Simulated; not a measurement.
Reactions of `[SiH3]C[O][AlH][SiH3]`.

Gas-phase electronic energies from the program, PBE0-D4/def2-TZVP geometries. CCSD(T)/CBS is the MP2 limit (def2-TZVPP, def2-QZVPP) plus CCSD(T) − MP2 in def2-TZVPP, frozen cores. This one scheme is used for every species. DFT in def2-TZVPP. B3LYP here is the variant with VWN-RPA as its local correlation; programs differ in this. For Br, Ga, Ge, Se outer-core shells are correlated without core-valence functions, which leaves a few kJ/mol of doubt a bond. Scalar relativity is left out up to krypton. One conformer a species, not always the lowest.

| reaction | B3LYP-D4 (kJ/mol) | r2SCAN-D4 (kJ/mol) | ωB97X-V (kJ/mol) | CCSD(T)/CBS(def2) (kJ/mol) |
| --- | --- | --- | --- | --- |
| `[SiH3]C[O][AlH][SiH3]` + `[AlH2][SiH2]O[SiH3]` → `[AlH2][SiH]([SiH3])O[SiH3]` + `[AlH2][O]C[SiH3]` | 2 | 3 | 4 | 4 |
| `[SiH3]C[O][AlH][SiH3]` + `N[SiH2]F` → `F[SiH2]N[SiH3]` + `[AlH2][O]C[SiH3]` | -43 | -37 | -43 | -44 |
| `[SiH3]C[O][AlH][SiH3]` + `[SiH3]P` → `[SiH3]P[SiH3]` + `[AlH2][O]C[SiH3]` | -19 | -19 | -19 | -21 |
| `[SiH3]C[O][AlH][SiH3]` + `NC(O)(F)F` → `NC(F)(F)O[SiH3]` + `[AlH2][O]C[SiH3]` | -78 | -70 | -77 | -77 |
| `[SiH3]C[O][AlH][SiH3]` + H₂Se → `[SiH3]C[SeH]` + `[OH][AlH][SiH3]` | -56 | -61 | -60 | -70 |
| `[SiH3]C[O][AlH][SiH3]` + `CBN` → `CBNC[SiH3]` + `[OH][AlH][SiH3]` | -22 | -25 | -25 | -30 |
| `[SiH3]C[O][AlH][SiH3]` + `CO[SiH](O)Br` → `CO[Si](O)([SiH3])Br` + `[AlH2][O]C[SiH3]` | 7 | 11 | 9 | 11 |
| `[SiH3]C[O][AlH][SiH3]` + `N[CH2][GeH3]` → `N[CH]([SiH3])[GeH3]` + `[AlH2][O]C[SiH3]` | 15 | 19 | 14 | 12 |
| `[SiH3]C[O][AlH][SiH3]` + `C[CH2][AlH][AlH2]` → `C[CH2][AlH][AlH][SiH3]` + `[AlH2][O]C[SiH3]` | -4 | -5 | -3 | -4 |
| `[SiH3]C[O][AlH][SiH3]` + `[OH][Ga]([OH])[F]` → `[AlH2][O]C[SiH3]` + `[OH][Ga]([F])[O][SiH3]` | -91 | -83 | -89 | -90 |

Largest T1 diagnostic: 0.014, for `[OH][Ga]([OH])[F]`.

Wall-clock times of runs on species here (3 to 15 atoms): PBE0-D4/def2-TZVPP single point (23 runs), 0.56 to 5.5 s each on 2 to 4 threads, plus one NVIDIA H100 GPU for one of the runs; PBE0-D4/def2-TZVP vibrational analysis (15 runs), 4.5 s to 4.2 min each on 2 to 4 threads, plus one NVIDIA H100 GPU for one of the runs. They ran on various AMD EPYC, Arm Neoverse and Intel Xeon processors (where recorded). Some hosts and some GPUs were shared with other jobs. The program was a development build.
